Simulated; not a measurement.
Coupled-cluster diagnostics for GeC5.

Geometry of the singlet (PBE-D4/def2-SVP):

```xyz
6

Ge    1.0921   -1.3073   -1.1285
C    -0.3534   -1.1968    0.2392
C    -1.0960   -0.4301    0.9973
C     0.1751    1.5325   -0.0458
C     0.8283    0.6277   -0.7306
C    -0.6462    0.7740    0.6685
```

Correlated methods freeze 14 core orbitals; core or outer-core shells of Ge are correlated, in sets that lack core-valence functions. Another isomer (singlet) lies 0.63 eV lower at PBE0-D4/def2-TZVP; other spin states weren't run for this one.

Task: Estimate the CCSD(T) correlation energy, the shares of MP2 and (T), T1 and the reference's ⟨S²⟩ for: charge 0, singlet, own geometry in def2-TZVPP; and the rough time on 4 threads of Arm Neoverse V2 on a shared host.

Result: 
| state | basis | correlation (eV) | MP2 share (%) | (T) share (%) | T1 | ⟨S²⟩ (pure) | wall time | remarks |
| --- | --- | --- | --- | --- | --- | --- | --- | --- |
| charge 0, singlet, own geometry | def2-TZVPP | -28.147 | 93.1 | 6.9 | 0.032 | 0.00 (0.00) | 86 s | large T1, restricted SCF unstable |
Customary marks for T1 are 0.02 (closed shells), 0.045 (open shells) and about 0.05 (3d metals). T1 exceeds 0.02 in 1 of 1 rows and 0.045 in 0; the higher it lies, the less the single-reference result can be trusted.
